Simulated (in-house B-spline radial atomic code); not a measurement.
# RPA and G0W0 on LDA VWN5: Hs²⁺

Configuration [Rn] 5f14 6d5 7s1, highest spin, mean-field start LDA VWN5. Computed with an all-electron radial atomic-structure program (B-spline basis): all electrons, scalar-relativistic (spin-free one-electron X2C), finite nucleus, each spin shell either full or empty, empty states to l = 9 with an (l + 1/2)⁻⁴ tail; G0W0 by contour deformation at full frequency.

Without the two-electron picture change, the correlation of inner shells comes somewhat too large for so heavy an element.

RPA overbinds a lone outer s electron by self-correlation, and G0W0 tends to as well.

Command:
```bash
python run_gw.py task.json out
```
Settings (radii: box in bohr, nucleus in fm):
```
Z                        108
electrons                106
configuration            [Rn] 5f14 6d5 7s1
hamiltonian              x2c
method                   lda,vwn
lmax                     9
rms_radius               5.96664
spin_polarised           True
box_radius               17.55
intervals                68
```

Run time, properties included: 13 s on 1 thread of Arm Neoverse V2, with other jobs on the host.

Energies (hartree):

| term | value |
| --- | --- |
| mean-field total | -42590.12204 |
| Hartree-Fock functional on these orbitals | -42600.26257 |
| direct second order | -11.761 |
| second-order exchange | 2.8446 |
| SOSEX correction | 2.6827 |

Problem. What is the RPA correlation energy, and what remains with SOSEX?

Solution. RPA gives -10.312 hartree (-2.65 eV per electron); RPA + SOSEX gives -7.6289, and the second-order doubles -8.9161 hartree (no singles). SOSEX takes back 26 % of the RPA value.

Quasi-particle levels (eV):

| level | occupied | mean field | Σx - vxc | Σc | QP weight | G0W0 |
| --- | --- | --- | --- | --- | --- | --- |
| 6d up | yes | -24.419 | -5.58 | ? | ? | ? |
| 7s up | yes | -25.101 | -3.53 | -1.30 | 0.943 | -29.928 |
| 7s down | no | -21.954 | 7.07 | -3.13 | 0.933 | -18.006 |

G0W0 = mean field + (Σx - vxc) + Σc, with Σc (partial-wave tail included) taken at the quasi-particle energy. Only the outer levels were computed. Levels of low weight are left out.

Problem. Where does G0W0 put 6d up?

Solution. At -30.16 eV, with Σc = -0.15 eV and a quasi-particle weight of 0.915. The tabulated removal energy is 29.3 ± 0.5 eV (NIST, semi-empirical); the calculation leaves out spin-orbit coupling, Breit and QED terms, and what these don't explain is the method's own error.
